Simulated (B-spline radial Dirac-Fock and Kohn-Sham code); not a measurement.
## Binding energies of Lr¹¹⁺

System: Lr¹¹⁺ in the configuration [Rn] 5f6 (tabulated as the ground configuration, which this calculation does not bear out); nuclear rms radius 5.9465 fm (A = 266).

These are calculated numbers from a radial atomic solver; the model is relaxed Dirac-Fock hole states (ΔSCF) with Breit and QED corrections and a finite nucleus. No correlation. Energies are counted from the vacuum level.

All terms are in eV, carry their sign (relaxation lowers the binding energy) and add up to the binding energy; ⟨r⟩ is the mean radius of the orbital in the initial state.

```
subshell  −ε (Koopmans)  relaxation    Breit      QED  binding energy  ⟨r⟩ (bohr)
      1s       154401.2     -112.27  -718.93  -385.73        153184.3       0.011
      2s        30552.8      -64.88   -95.21   -68.99         30323.7       0.047
   2p1/2        29573.2      -71.81  -158.12    -9.79         29333.5       0.037
   2p3/2        22738.2      -62.83   -75.68    -9.88         22589.8       0.049
      3s         8241.4      -35.34   -19.82   -16.04          8170.2       0.123
   3p1/2         7790.0      -37.31   -33.14    -2.76          7716.8       0.115
   3p3/2         6155.7      -32.44   -14.84    -2.79          6105.6       0.136
   3d3/2         5462.8      -36.64   -13.94     1.02          5413.3       0.117
   3d5/2         5158.6      -35.14    -9.27     0.31          5114.5       0.123
      4s         2442.8      -15.34    -4.90    -4.42          2418.2       0.265
   4p1/2         2230.3      -15.68    -8.31    -0.64          2205.7       0.262
   4p3/2         1775.2      -13.22    -3.15    -0.69          1758.2       0.300
   4d3/2         1443.1      -13.77    -2.58     0.33          1427.0       0.294
   4d5/2         1363.3      -13.10    -1.40     0.15          1349.0       0.305
   4f5/2          926.1      -14.45    -0.31     0.34           911.7       0.286
   4f7/2          903.9      -14.08     0.23     0.26           890.3       0.291
      5s          752.9       -5.14    -1.22    -1.21           745.3       0.535
   5p1/2          660.3       -4.96    -2.05    -0.13           653.2       0.549
   5p3/2          537.5       -3.87    -0.65    -0.15           532.8       0.623
   5d3/2          397.4       -3.45    -0.41     0.11           393.7       0.668
   5d5/2          378.3       -3.18    -0.14     0.07           375.0       0.692
      5f          219.2       -2.22     0.16     0.08           217.2       0.822
      6s          266.6       -0.81    -0.31    -0.32           265.1       1.067
   6p1/2          229.7       -0.77    -0.50    -0.03           228.4       1.124
   6p3/2          198.0       -0.51    -0.15    -0.03           197.4       1.270
```

For the deepest level, K (1s), the Breit terms make up -0.469 % of the binding energy, QED -0.252 % and orbital relaxation -0.073 %.

Spin-orbit splittings: 2p 6743.7 eV, 3p 1611.1 eV, 3d 298.7 eV, 4p 447.5 eV, 4d 78.06 eV, 4f 21.44 eV, 5p 120.4 eV, 5d 18.60 eV.

Going to the tabulated ground configuration of the next ion removes an electron from O6,7 (5f), computed at 217.2 eV. NIST lists 216 ± 2.5 eV as the ionisation energy of this species (theoretical), -1.22 eV from the computed value, within the stated uncertainty.
